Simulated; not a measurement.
Ionisation of neutral uranium, [Rn] 5f3 6d1 7s2, to [Rn] 5f3 7s2 as the strength of local exchange is varied. All-electron calculation, scalar-relativistic Kohn-Sham, Slater X-alpha exchange (alpha = 2/3 is LDA exchange), no correlation, spin-polarised, spherical densities, point nucleus; open shells are filled with parallel spins first (spin-orbit coupling, left out, can overturn this in heavy ions). Program: a radial shooting solver on a logarithmic mesh with Libxc functionals.

| alpha | E(U) (hartree) | exchange (hartree) | IE (eV) | -e of the level emptied (eV) | <r> of it (bohr) |
|---|---|---|---|---|---|
| 0.566 | -27887.2709 | -379.6025 | 4.188 | 1.387 (6d) | 3.456 |
| 0.653 | -27946.1512 | -438.9026 | 4.847 | 1.925 (6d) | 3.285 |
| 0.667 | -27955.6381 | -448.4685 | 4.958 | 2.017 (6d) | 3.260 |
| 0.737 | -28003.1224 | -496.3950 | 5.529 | 2.501 (6d) | 3.145 |
| 0.752 | -28013.3083 | -506.6860 | 5.655 | 2.610 (6d) | 3.123 |
| 0.98 | -28168.5996 | -664.0212 | 7.732 | 4.445 (6d) | 2.835 |
| 1.027 | -28200.7197 | -696.6669 | 8.194 | 4.864 (6d) | 2.787 |

NIST Atomic Spectra Database: 6.194 eV (measured). The Delta-SCF value meets it near alpha = 0.81. Open shells are spherical and high-spin; term and fine-structure splittings are not resolved. Spin-orbit splitting is averaged out at the scalar-relativistic level.

Time and hardware: 14 timed runs behind this needed 0.45 to 0.51 s of wall time each (median 0.48 s), on one thread (processor not recorded).
